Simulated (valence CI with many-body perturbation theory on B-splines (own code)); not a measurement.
## Energy levels of No63+

Method: valence CI with perturbative core correlation (CI+MBPT): three valence electrons over a frozen Dirac-Fock core [Kr], a basis of 7 s, 7 p, 8 d, 6 f, 4 g, 1 h functions for each j, with the one-electron correlation potential Σ1, the two-electron term Σ2, the three-electron term Σ3, Breit, model QED; selected CI, second order for the rest, scaled by the run's own slope (own B-spline code, finite nucleus).

No measured spectrum was set against this ion. As an estimate, large intervals hold to a few tenths of a per cent, small ones and those within an open d or f shell to about a per cent. The list stops below the first excitations out of the core. Only levels of the ground parity were solved; by the run's estimate the other parity begins above the list, which can be wrong where configurations are misplaced.

Levels 1 to 15 of 15, with energies above the lowest level, (4d3/2^3) J=3/2. "Leading %" is the weight of the configuration and term that name the level; weights of strongly mixed levels are sums over their largest components and can fall short, so below about 35 % the name and the second component can differ from the true leading terms, or belong to a minority configuration. In the jj column 3d3/2^4 stands for four electrons in 3d with j = 3/2. Lifetimes count E1, E2, E3, M1 and M2 decay at the calculated energies, and are blank where another channel may lead or the interval is too uncertain; long ones can be off by a factor of two.

| No. | Configuration | Term | J | E (cm⁻¹) | Leading % | Leading jj | Lifetime | Second component |
| --- | --- | --- | --- | --- | --- | --- | --- | --- |
| 1 | 4d3 | 2D | 3/2 | 0 | 43 | 4d3/2^3 (100 %) |  | 38 % 4d3 4F |
| 2 | 4d3 | 4F | 5/2 | 763040 | 78 | 4d3/2^2 4d5/2 (100 %) | 106 ns | 20 % 4d3 2D |
| 3 | 4d3 | 4P | 3/2 | 789450 | 38 | 4d3/2^2 4d5/2 (100 %) | 137 ns | 35 % 4d3 4F |
| 4 | 4d3 | 2H | 9/2 | 814320 | 50 | 4d3/2^2 4d5/2 (100 %) |  | 40 % 4d3 2G |
| 5 | 4d3 | 2G | 7/2 | 817390 | 51 | 4d3/2^2 4d5/2 (99 %) | 71.2 μs | 25 % 4d3 2F |
| 6 | 4d3 | 4P | 1/2 | 817740 | 55 | 4d3/2^2 4d5/2 (100 %) | 370 ns | 45 % 4d3 2P |
| 7 | 4d3 | 2D | 5/2 | 938510 | 53 | 4d3/2^2 4d5/2 (99 %) | 1.71 μs | 25 % 4d3 2F |
| 8 | 4d3 | 4F | 7/2 | 1568700 | 73 | 4d3/2 4d5/2^2 (100 %) | 63.9 ns | 25 % 4d3 2G |
| 9 | 4d3 | 4F | 9/2 | 1596300 | 47 | 4d3/2 4d5/2^2 (100 %) | 108 ns | 39 % 4d3 2H |
| 10 | 4d3 | 4P | 3/2 | 1616800 | 40 | 4d3/2 4d5/2^2 (100 %) | 59.5 ns | 36 % 4d3 2D |
| 11 | 4d3 | 2P | 1/2 | 1632500 | 55 | 4d3/2 4d5/2^2 (100 %) | 87.1 ns | 45 % 4d3 4P |
| 12 | 4d3 | 4P | 5/2 | 1632800 | 49 | 4d3/2 4d5/2^2 (99 %) | 100 ns | 30 % 4d3 2D |
| 13 | 4d3 | 2H | 11/2 | 1642700 | 100 | 4d3/2 4d5/2^2 (100 %) | 288 ns |  |
| 14 | 4d3 | 2F | 7/2 | 1683600 | 73 | 4d3/2 4d5/2^2 (100 %) | 227 ns | 25 % 4d3 2G |
| 15 | 4d3 | 2F | 5/2 | 1686500 | 46 | 4d3/2 4d5/2^2 (100 %) | 173 ns | 41 % 4d3 2D |

The ionisation energy to 4d2 3F_2 of the next ion comes out as 4321.7 eV (NIST: 4320 ± 19 eV (theoretical)). All 15 levels together are meant to be complete up to 1742100 cm⁻¹.

Cost: the calculation behind this took 40 s of wall time on one thread of Arm Neoverse V1. The host was shared, so the time is rough.
